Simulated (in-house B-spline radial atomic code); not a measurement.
Whole-atom quantities along the 36-electron series, configuration [Ar] 3d10 4s2 4p6. Breit and QED terms are first order and not part of the total energy; the density at the nucleus is averaged over the nuclear charge. Computed with an all-electron radial atomic-structure program (B-spline basis): Dirac-Hartree-Fock, average of the configuration, finite nuclei.

```tsv
ion	Z	E/Z² (Eh)	Σ<r²> (bohr²)	n(0)/Z³ (bohr⁻³)	Lamb diamagnetic shielding (ppm)	repulsion over attraction	Breit energy (eV)	self-energy (eV)	vacuum polarisation (eV)	Dirac less non-relativistic energy (Eh)
Th54+	90	-2.9985	1.3384	6.3264	11491	0.071459	886.53	839.91	-191.98	-2143.53
Pa55+	91	-3.0118	1.2976	6.6963	11698.6	0.07049	921.76	880.48	-204.64	-2258.89
U56+	92	?	?	?	?	?	?	?	?	?
Np57+	93	-3.0388	1.221	7.3641	12124.5	0.068596	995.48	967.24	-232.08	-2504.78
Pu58+	94	?	?	?	?	?	?	?	?	?
Am59+	95	-3.0662	1.1503	8.017	12566.4	0.066753	1073.79	1062.2	-262.91	-2772.81
Cm60+	96	-3.0802	1.117	8.5218	12795.8	0.065838	1114.92	1113.01	-280.35	-2917
Bk61+	97	-3.0943	1.0849	8.9801	13029.3	0.064938	1157.27	1166.08	-298.7	-3067.16
Cf62+	98	-3.1085	1.0541	9.4393	13267.7	0.064048	1200.93	1221.52	-318.17	-3223.88
Es63+	99	?	?	?	?	?	?	?	?	?
Fm64+	100	-3.1376	0.99572	10.464	13761.2	0.062294	1292.44	1340.04	-361.22	-3558.88
Md65+	101	-3.1524	0.96811	11.045	14017	0.061428	1340.4	1403.47	-385.05	-3737.88
No66+	102	-3.1675	0.94148	11.667	14279.3	0.060569	1389.89	1469.92	-410.53	-3924.94
Lr67+	103	-3.1827	0.91579	12.268	14547.4	0.05972	1440.91	1539.57	-437.51	-4119.9
Rf68+	104	-3.1983	0.89098	12.974	14823.4	0.058874	1493.64	1612.73	-466.67	-4324.14
Db69+	105	-3.214	0.86701	13.73	15106.9	0.058034	1548.1	1689.69	-497.9	-4537.59
```

(1) Fill in the row of U56+.

(2) Fill in the row of Pu58+.

(3) Fill in the row of Es63+.

(4) With what power of Z does the column «Σ<r²> (bohr²)» change over this range?

## Answers

(1) E/Z² (Eh): -3.0252; Σ<r²> (bohr²): 1.2585; n(0)/Z³ (bohr⁻³): 6.9278; Lamb diamagnetic shielding (ppm): 11908.6; repulsion over attraction: 0.069543; Breit energy (eV): 957.99; self-energy (eV): 922.85; vacuum polarisation (eV): -217.66; Dirac less non-relativistic energy (Eh): -2378.49.

(2) E/Z² (Eh): -3.0524; Σ<r²> (bohr²): 1.185; n(0)/Z³ (bohr⁻³): 7.6273; Lamb diamagnetic shielding (ppm): 12342.7; repulsion over attraction: 0.067672; Breit energy (eV): 1033.99; self-energy (eV): 1013.64; vacuum polarisation (eV): -246.84; Dirac less non-relativistic energy (Eh): -2635.47.

(3) E/Z² (Eh): -3.123; Σ<r²> (bohr²): 1.0244; n(0)/Z³ (bohr⁻³): 9.9515; Lamb diamagnetic shielding (ppm): 13511.8; repulsion over attraction: 0.063166; Breit energy (eV): 1245.98; self-energy (eV): 1279.46; vacuum polarisation (eV): -339.05; Dirac less non-relativistic energy (Eh): -3387.82.

(4) A fit of the logarithm of its size against log Z from Z = 90 to 105 has slope -2.82. Unscreened non-relativistic hydrogenic orbitals would give -2.

Run times: 32 timed runs behind this needed 0.03 to 0.68 s of wall time each (median 0.28 s), on one thread (processor not recorded).
